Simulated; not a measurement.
Input (RPA@PBE/cc-pVTZ):

Input:
```yaml
crystal:
  periodic: [false, false, false]
  atoms:
    - {symbol: C, position_ang: [2.84214717, 0.33780491, 0.55367020]}
    - {symbol: C, position_ang: [1.51447254, 0.73552843, -0.08233394]}
    - {symbol: C, position_ang: [0.56585558, -0.46021559, -0.25395372]}
    - {symbol: C, position_ang: [-0.71812099, -0.10937590, -0.87099851]}
    - {symbol: C, position_ang: [-1.99690962, -0.05272346, -0.60275833]}
    - {symbol: C, position_ang: [-2.63852715, -0.43867608, 0.71143765]}
    - {symbol: H, position_ang: [3.50103613, 1.20030562, 0.66657128]}
    - {symbol: H, position_ang: [2.69090078, -0.09754600, 1.54450717]}
    - {symbol: H, position_ang: [3.36484245, -0.40301356, -0.05628063]}
    - {symbol: H, position_ang: [1.01758411, 1.49449296, 0.52730451]}
    - {symbol: H, position_ang: [1.68829970, 1.19111952, -1.06020557]}
    - {symbol: H, position_ang: [0.38333392, -0.91910422, 0.73136598]}
    - {symbol: H, position_ang: [1.06506807, -1.22988298, -0.85341805]}
    - {symbol: H, position_ang: [-2.68283456, 0.29717892, -1.37329199]}
    - {symbol: H, position_ang: [-1.89970165, -0.77838840, 1.43685697]}
    - {symbol: H, position_ang: [-3.17483869, 0.41105515, 1.14204598]}
    - {symbol: H, position_ang: [-3.36719558, -1.24027097, 0.56416405]}
basis:
  gaussian:
    orbitals: cc-pVTZ
hamiltonian:
  xc: pbe
magnetization: {spin_polarized: true, initial_magnetization: 1}
correlation: {method: rpa, electrons: outside_noble_gas}
```

End of the output:

```
integrals: 1.11 GiB planned
1871 factors; integrals over basis functions are off by at most 1.1e-3 eV
0.42 GiB of the device are held for the grids
1.83 GiB of device memory are held for the factors and their scratch space
mean field: 2.44 GiB planned
mean field evaluation 1: about -6372.4206 eV, gradient 6.4e1 eV
mean field evaluation 2: about -6372.4078 eV, gradient 6.4e1 eV
mean field evaluation 4: about -6391.8083 eV, gradient 1.0e1 eV
mean field evaluation 8: about -6392.3098 eV, gradient 1.7e-1 eV
mean field evaluation 16: about -6392.3082 eV, gradient 3.3e-4 eV
mean field -6392.30822379 eV, -234.9129943622 hartree, gradient 7.7e-6 eV, S^2 0.756934; 0 other end points of the search recorded, 0 dependent functions left out
6 core orbitals not correlated
reference -6355.49933372 eV, -233.5602926021 hartree; 18, 17 occupied and 310, 311 virtual orbitals, 1871 factors
Total energy: -6401.49645459 eV, -235.2506556159 hartree
```
